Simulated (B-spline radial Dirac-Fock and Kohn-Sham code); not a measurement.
# Compton profile of Th¹⁰⁺

System: thorium as Th¹⁰⁺ in the configuration [Xe] 4f14 5d10 6s2.

Model: the impulse approximation on configuration-average Dirac-Fock orbitals. Program: a radial atomic solver. pz is in atomic units of momentum; subshell profiles are per electron, for a selection of subshells; open shells are spread over both j values by their weights.

| pz | J total | J 3s1/2 | J 3p1/2 | J 3d3/2 | J 6s1/2 |
| --- | --- | --- | --- | --- | --- |
| 0 | 6.807 | 0.0603 | 0.0352 | 0.0251 | 0.485 |
| 0.1 | 6.793 | 0.0603 | 0.0352 | 0.0251 | 0.478 |
| 0.2 | 6.750 | 0.0603 | 0.0352 | 0.0251 | 0.460 |
| 0.3 | 6.683 | 0.0602 | 0.0352 | 0.0251 | 0.431 |
| 0.4 | 6.595 | 0.0601 | 0.0352 | 0.0251 | 0.394 |
| 0.5 | 6.491 | 0.0600 | 0.0352 | 0.0251 | 0.351 |
| 0.6 | 6.377 | 0.0599 | 0.0352 | 0.0251 | 0.305 |
| 0.8 | 6.139 | 0.0596 | 0.0352 | 0.0251 | 0.215 |
| 1 | 5.913 | 0.0592 | 0.0352 | 0.0251 | 0.143 |
| 1.2 | 5.711 | 0.0588 | 0.0352 | 0.0251 | 0.0941 |
| 1.4 | 5.526 | 0.0582 | 0.0351 | 0.0251 | 0.0684 |
| 1.6 | 5.346 | 0.0576 | 0.0351 | 0.0251 | 0.0586 |
| 1.8 | 5.155 | 0.0569 | 0.0351 | 0.0251 | 0.0568 |
| 2 | 4.945 | 0.0562 | 0.0351 | 0.0251 | 0.0566 |
| 2.5 | 4.344 | 0.0540 | 0.0351 | 0.0251 | 0.0465 |
| 3 | 3.735 | 0.0514 | 0.0350 | 0.0250 | 0.0273 |
| 4 | 2.863 | 0.0454 | 0.0346 | 0.0250 | 0.00807 |
| 5 | 2.398 | 0.0388 | 0.0338 | 0.0250 | 0.00699 |
| 7 | 1.766 | 0.0259 | 0.0311 | 0.0247 | 0.00295 |
| 10 | 1.052 | 0.0119 | 0.0240 | 0.0231 | 0.000813 |
| 15 | 0.5183 | 0.00485 | 0.0110 | 0.0173 | 0.000349 |
| 20 | 0.2963 | 0.00457 | 0.00374 | 0.0105 | 8.26e-05 |
| 30 | 0.1188 | 0.00214 | 0.00129 | 0.00288 | 5.36e-05 |
| 40 | 0.05682 | 0.000503 | 0.00117 | 0.000727 | 1.32e-05 |
| 60 | 0.01859 | 0.000145 | 0.000471 | 6.05e-05 | 2.32e-06 |
| 100 | 0.004328 | 8.08e-05 | 5.94e-05 | 1.52e-06 | 1.36e-06 |

J(0) = 6.807. The 6s1/2 subshell gives the largest part, 14 %.

Mean momentum ⟨p⟩ by subshell (a.u.): 1s1/2 107, 2s1/2 38.0, 2p1/2 49.4, 2p3/2 40.3, 3s1/2 18.9, 3p1/2 22.5, 3p3/2 19.8, 3d3/2 23.8, 3d5/2 22.9, 4s1/2 10.1, 4p1/2 11.3, 4p3/2 10.2, 4d3/2 11.4, 4d5/2 11.1, 4f5/2 12.0, 4f7/2 11.9, 5s1/2 4.93, 5p1/2 5.29, 5p3/2 4.80, 5d3/2 4.92, 5d5/2 4.76, 6s1/2 2.53.

Values without a named source are computed, but for edge energies of neutral atoms, which are taken from tables.
